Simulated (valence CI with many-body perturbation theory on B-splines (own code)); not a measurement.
**At LXXII: electric-dipole lines**

Method: configuration interaction combined with many-body perturbation theory (CI+MBPT): four valence electrons over a frozen Dirac-Fock core [Ne], radial functions for each j: 11 s, 11 p, 10 d, 8 f, 5 g, 2 h, with the one-electron correlation potential Σ1 (screened to all orders), the two-electron term Σ2, the three-electron term Σ3, Breit, model QED; selected single and double excitations, second order for the rest, scaled by the run's own slope (own B-spline code, finite nucleus).

No measured spectrum was set against this ion. As an estimate, large intervals hold to a few tenths of a per cent, small ones and those within an open d or f shell to about a per cent. Among the levels kept, up to 580 cm⁻¹ of a level comes from second order outside the variational space, and about a tenth of that is noise between levels of different J, which matters for small intervals.

Lines 151 to 200 of 549 in falling wavelength, among levels below 23690 × 10³ cm⁻¹, chosen from the strongest by gf and those to the six lowest levels. Wavelengths and rates use the calculated energies. Electric multipoles are in the length gauge with retardation, E1 and E2 with the static RPA response of the core. Weak lines are less certain than strong ones. Lines between different terms over intervals too small for the method are left out, as are lines whose strength nearly cancels. The highest levels of a list are the least certain.

Levels are named by their leading jj configuration (3d3/2^4 stands for four electrons in 3d with j = 3/2), which in mixed levels can hold well under half, so a name can repeat and another be missing. Letters in brackets count levels of one name in rising energy.

```csv
λ vac (Å),Upper,Lower,A (s⁻¹),S (a.u.) with core polarisation,S without
28.23,(3s^2 3p3/2 3d5/2) J=1,(3s^2 3p3/2^2) J=0,6.34e+11,2.11e-02,2.14e-02
28.21,(3s^2 3d3/2 3d5/2) J=2,(3s^2 3p3/2 3d3/2) J=2,2.40e+11,1.33e-02,1.34e-02
28.20,(3p1/2^2 3d3/2 3d5/2) J=1,(3p1/2^2 3p3/2 3d3/2) J=1,1.99e+11,6.62e-03,6.69e-03
28.18,(3s 3p1/2 3d5/2^2) J=3 [a],(3s 3p1/2 3p3/2 3d5/2) J=2 [b],1.11e+11,8.55e-03,8.64e-03
28.18,(3s^2 3d3/2 3d5/2) J=2,(3s^2 3p3/2 3d3/2) J=1,4.14e+11,2.29e-02,2.31e-02
28.15,(3s 3p1/2^2 3d5/2) J=3,(3s 3p1/2^2 3p3/2) J=2,4.47e+11,3.45e-02,3.48e-02
28.14,(3s 3p3/2^2 3d5/2) J=3 [b],(3s 3p3/2^3) J=2,1.40e+11,1.07e-02,1.09e-02
28.14,(3p1/2^2 3p3/2 3d5/2) J=3,(3p1/2^2 3p3/2^2) J=2,6.02e+11,4.63e-02,4.68e-02
28.13,(3s^2 3p1/2 3d5/2) J=2,(3s^2 3p1/2 3p3/2) J=1,5.82e+11,3.20e-02,3.23e-02
28.12,(3s 3p1/2 3p3/2 3d5/2) J=1 [c],(3s 3p1/2 3p3/2^2) J=1 [a],4.85e+11,1.60e-02,1.61e-02
28.10,(3s 3p1/2 3d5/2^2) J=0,(3s 3p1/2 3p3/2 3d5/2) J=1 [b],7.08e+11,7.75e-03,7.84e-03
28.07,(3s 3p1/2 3d3/2 3d5/2) J=4 [a],(3s 3p1/2 3p3/2 3d3/2) J=3 [a],4.22e+11,4.14e-02,4.19e-02
28.05,(3s 3p3/2^2 3d5/2) J=2 [a],(3s 3p3/2^3) J=2,8.24e+11,4.49e-02,4.54e-02
28.05,(3s 3p1/2 3p3/2 3d5/2) J=2 [b],(3s 3p1/2 3p3/2^2) J=3,1.56e+11,8.47e-03,8.57e-03
28.01,(3s 3p1/2 3p3/2 3d5/2) J=2 [c],(3s 3p1/2 3p3/2^2) J=1 [a],5.99e+11,3.25e-02,3.28e-02
27.97,(3s 3p1/2 3d5/2^2) J=2 [a],(3s 3p1/2 3p3/2 3d5/2) J=3 [a],1.67e+11,9.04e-03,9.14e-03
27.97,(3p1/2^2 3d5/2^2) J=4,(3s 3p1/2 3d3/2 3d5/2) J=3 [a],1.30e+11,1.26e-02,1.27e-02
27.96,(3s 3p1/2 3p3/2 3d5/2) J=3 [a],(3s 3p1/2 3p3/2^2) J=2 [a],6.99e+11,5.28e-02,5.33e-02
27.95,(3s 3p1/2 3d3/2 3d5/2) J=2 [c],(3s 3p1/2 3p3/2 3d3/2) J=1 [b],3.77e+11,2.03e-02,2.05e-02
27.95,(3s 3p1/2 3d3/2 3d5/2) J=4 [c],(3s 3p1/2 3p3/2 3d3/2) J=3 [c],2.02e+11,1.96e-02,1.98e-02
27.95,(3p1/2^2 3p3/2 3d5/2) J=2,(3s 3p1/2 3p3/2 3d3/2) J=2 [a],2.10e+11,1.13e-02,1.15e-02
27.93,(3s 3p1/2 3d3/2 3d5/2) J=3 [a],(3s 3p1/2 3p3/2 3d3/2) J=2 [a],5.18e+11,3.90e-02,3.94e-02
27.91,(3s 3p1/2 3p3/2 3d5/2) J=3 [d],(3s 3p1/2 3p3/2^2) J=2 [b],7.31e+11,5.49e-02,5.55e-02
27.91,(3s 3p1/2 3d3/2 3d5/2) J=5,(3s 3p1/2 3p3/2 3d3/2) J=4,5.10e+11,6.02e-02,6.08e-02
27.90,(3s 3p1/2 3d5/2^2) J=3 [a],(3s 3p1/2 3p3/2 3d5/2) J=4 [b],1.06e+11,7.97e-03,8.06e-03
27.90,(3s^2 3d3/2 3d5/2) J=1,(3s^2 3p3/2 3d3/2) J=0,3.27e+11,1.05e-02,1.06e-02
27.89,(3s 3p1/2 3p3/2 3d5/2) J=2 [c],(3s 3p1/2 3p3/2^2) J=2 [b],2.33e+11,1.25e-02,1.26e-02
27.88,(3p1/2^2 3d3/2 3d5/2) J=3,(3p1/2^2 3p3/2 3d3/2) J=2,2.45e+11,1.84e-02,1.86e-02
27.87,(3s 3p1/2 3p3/2 3d5/2) J=1 [b],(3s 3p1/2 3p3/2^2) J=0,3.66e+11,1.17e-02,1.19e-02
27.84,(3s^2 3d3/2 3d5/2) J=1,(3s^2 3p3/2 3d3/2) J=1,3.05e+11,9.73e-03,9.84e-03
27.77,(3s 3p1/2 3d5/2^2) J=1 [b],(3s 3p1/2 3p3/2 3d5/2) J=2 [c],2.92e+11,9.28e-03,9.38e-03
27.77,(3s 3p3/2^2 3d5/2) J=2 [c],(3s 3p3/2^3) J=1,1.24e+12,6.54e-02,6.61e-02
27.73,(3s 3p1/2 3d3/2 3d5/2) J=1 [a],(3s 3p1/2 3p3/2 3d3/2) J=1 [a],2.76e+11,8.72e-03,8.81e-03
27.72,(3s^2 3p3/2^2) J=2,(3s^2 3p1/2 3d3/2) J=2,4.41e+08,2.32e-05,2.35e-05
27.71,(3s 3p1/2 3d3/2 3d5/2) J=4 [b],(3s 3p1/2 3p3/2 3d3/2) J=4,8.57e+10,8.10e-03,8.19e-03
27.71,(3p1/2^2 3d3/2 3d5/2) J=1,(3p1/2^2 3p3/2 3d3/2) J=0,2.12e+11,6.69e-03,6.76e-03
27.67,(3s 3p1/2 3d5/2^2) J=1 [b],(3s 3p1/2 3p3/2 3d5/2) J=1 [c],2.62e+11,8.23e-03,8.31e-03
27.67,(3s^2 3d3/2 3d5/2) J=4,(3s^2 3p3/2 3d3/2) J=3,6.51e+11,6.13e-02,6.19e-02
27.65,(3p1/2^2 3d5/2^2) J=0,(3p1/2^2 3p3/2 3d5/2) J=1,8.98e+11,9.37e-03,9.47e-03
27.62,(3s 3p1/2 3d5/2^2) J=3 [a],(3s 3p1/2 3p3/2 3d5/2) J=3 [b],5.18e+11,3.77e-02,3.81e-02
27.55,(3s 3p1/2 3d3/2 3d5/2) J=1 [a],(3s 3p1/2 3p3/2 3d3/2) J=0 [a],3.40e+11,1.05e-02,1.06e-02
27.54,(3p1/2^2 3d5/2^2) J=4,(3p1/2^2 3p3/2 3d5/2) J=4,1.98e+11,1.84e-02,1.86e-02
27.54,(3s^2 3d5/2^2) J=0,(3s^2 3p3/2 3d5/2) J=1,1.50e+12,1.55e-02,1.57e-02
27.53,(3s^2 3p3/2 3d5/2) J=3,(3s^2 3p3/2^2) J=2,1.15e+12,8.26e-02,8.35e-02
27.52,(3s 3p1/2 3d3/2 3d5/2) J=2 [a],(3s 3p1/2 3p3/2 3d3/2) J=1 [a],2.71e+11,1.39e-02,1.41e-02
27.45,(3s 3p1/2 3d5/2^2) J=2 [b],(3s 3p1/2 3p3/2 3d5/2) J=2 [b],3.55e+11,1.81e-02,1.83e-02
27.34,(3s 3p1/2 3d3/2 3d5/2) J=4 [c],(3s 3p1/2 3p3/2 3d3/2) J=3 [b],3.84e+11,3.48e-02,3.52e-02
27.31,(3s 3p1/2 3p3/2 3d5/2) J=4 [c],(3s 3p1/2 3p3/2^2) J=3,4.52e+11,4.09e-02,4.14e-02
27.30,(3s 3p1/2 3d5/2^2) J=2 [a],(3s 3p1/2 3p3/2 3d5/2) J=2 [a],7.55e+11,3.79e-02,3.83e-02
27.28,(3s 3p1/2 3d5/2^2) J=5,(3s 3p1/2 3p3/2 3d5/2) J=5,2.84e+11,3.13e-02,3.17e-02
```

Run time: the calculation behind this took 2.3 min on one thread of Intel Xeon Platinum 8259CL (Skylake/Cascade Lake). The host was shared with other jobs, which can slow a run.
